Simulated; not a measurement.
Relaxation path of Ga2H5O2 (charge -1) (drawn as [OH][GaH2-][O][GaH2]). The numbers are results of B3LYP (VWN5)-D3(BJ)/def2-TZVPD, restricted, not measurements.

SMILES: [OH][GaH2-][O][GaH2]
```xyz
9

O     -0.5057    -0.4658    -1.0904
Ga     1.0507    -0.4590    -0.1518
O      2.0103     1.0744    -0.4071
Ga    -2.0043    -0.1090    -0.1077
H      1.9546    -1.6753    -0.7294
H      0.7828    -0.7146     1.4242
H      1.6284     1.8546     0.0646
H     -2.1884     1.5138     0.2299
H     -2.7286    -1.0191     0.7676
```
Charge -1, spin multiplicity 1.

Energy above the end point at the optimiser's evaluations (trial steps that it rejected included):

```csv
evaluation,kcal/mol
1,19.06
3,6.32
4,6.10
6,5.70
8,4.75
9,3.14
11,0.32
12,0.12
14,0.02
16,0.01
17,0.00
19,0.00
```

Distances along the way (Å):

```
evaluation  Ga2–Ga4  Ga4–H6
----------  -------  ------
1              3.08    3.24
4              3.04    2.95
8              2.79    2.33
11             2.66    1.87
15             2.66    1.80
19             2.66    1.80
```

Outcome: it rearranges (Ga4–H6 forms and Ga2–H6 lengthens, so that H6 bridges the two Ga atoms; Ga2–Ga4 shortens to a close contact across the resulting Ga–O–Ga–H ring); minimum (C1). Another start of this set ends 5.41 kcal/mol lower at this level (bonds 1 Ga–Ga, 3 Ga–H, 2 Ga–O, 2 H–O; C1).
